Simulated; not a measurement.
Reactions of CH8B2SSi, SMILES `CB([SiH3])BS`.

Program: an electronic-structure code. Geometries: PBE0-D4/def2-TZVP. ΔE: electronic, gas phase. CCSD(T)/CBS is the MP2 limit (def2-TZVPP, def2-QZVPP) plus CCSD(T) − MP2 in def2-TZVPP, frozen cores. This one scheme is used for every species. Double bonds are as drawn, so ΔE can hold a change between cis and trans. Each species was taken in one conformer, which may not be the lowest.

```
                                                                        reaction  MP2/CBS(def2) (eV)  CCSD(T)/CBS(def2) (eV)
                       `CB([SiH3])BS` + `CN[SiH3]` → `[SiH3]NBS` + `CB(C)[SiH3]`               -2.17                   -2.09
                                   `CB([SiH3])BS` + `CCO` → `CCOBS` + `CB[SiH3]`               -1.32                   -1.29
                                    `CB([SiH3])BS` + HCl → `CB([SiH3])Cl` + `BS`               -1.12                   -1.05
                       `CB([SiH3])BS` + `C=C(F)Cl` → `CB([SiH3])Cl` + `C=C(F)BS`               -2.00                   -1.95
`CB([SiH3])BS` + `[CH3][Al]([NH2])[OH]` → `CBB(C)[SiH3]` + `[NH2][Al]([OH])[SH]`               -0.14                   -0.14
                 `CB([SiH3])BS` + `C/C(Cl)=C/F` → `F/C=C(\Cl)BS` + `CB(C)[SiH3]`               -0.80                   -0.73
         `CB([SiH3])BS` + `FC[SiH2]O[SiH3]` → `CB([SiH3])CF` + `[SiH3]O[SiH2]BS`               -0.14                   -0.16
                                 `CB([SiH3])BS` + `CNN` → `CB(N)[SiH3]` + `CNBS`               -4.55                   -4.40
                      `CB([SiH3])BS` + `[AlH2][SH]` → `[AlH2][S]BS` + `CB[SiH3]`               -0.66                   -0.58
```

Largest T1 diagnostic: 0.015, for `BS`.

Wall times of runs on species here (2 to 15 atoms): PBE0-D4/def2-TZVPP single point (25 runs), 0.2 to 6.5 s each; PBE0-D4/def2-TZVP vibrational analysis (18 runs), 1.5 s to 7.9 min each. They ran on 2 to 4 threads of various AMD EPYC and Arm Neoverse processors (where recorded). Some hosts were shared with other jobs. The program was a development build.
